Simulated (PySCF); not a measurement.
**Electron correlation in Po²⁺ (polonium, charge +2)**

[Xe] 4f14 5d10 6s2 6p1 6d1, one real determinant (an excited configuration). All numbers are calculated (PySCF 2.14, a scalar-relativistic core potential, in aug-cc-pVQZ-PP with ECP60MDF (7s7p5d3f2g, 92 functions)). Frozen: 5s2 5p6 5d10; 4 electrons correlated.

MP2 pair energies summed by pair of shells (mhartree):

| pair | energy | share (%) |
| --- | --- | --- |
| 6s-6s | -16.94 | 32.7 |
| 6s-6d | -16.46 | 31.8 |
| 6s-6p | -14.29 | 27.6 |
| 6p-6d | -4.13 | 8.0 |

Total MP2 correlation energy: -51.82 mhartree.

Same-spin part -10.33 and opposite-spin part -41.49 mhartree; SCS-MP2 scales them by 1/3 and 6/5 to -53.23 mhartree.

The reference is one real determinant that mixes LS terms of this configuration.
